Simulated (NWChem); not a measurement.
|  | SMILES | formula | geometry optimised at |
|---|---|---|---|
| A | [OH][Mo](=[S])(=[S])[SH] | MoH2S3O | PBE0/def2-SVP |
| B | [NH2][Sn][SiH3] | SnSiNH5, singlet | PBE-D3(BJ)/def2-SVP |
| C | [O]=[Ta]([OH])([OH])[OH] | TaH3O4 | PBE0/def2-SVP |
| D | C[Si@H]1NC[SiH2][SiH2]1 | C2H11NSi3 | PBE-D3(BJ)/def2-SVP |

Task: Rank by dipole moment, lowest first, as NWChem gives it at BP86/def2-SVP; def2 core potentials past Kr. Flexible species stand in one conformer each, which need not be the lowest.

Result: C (0.12 D), D (1.66 D), B (2.00 D), A (2.28 D)
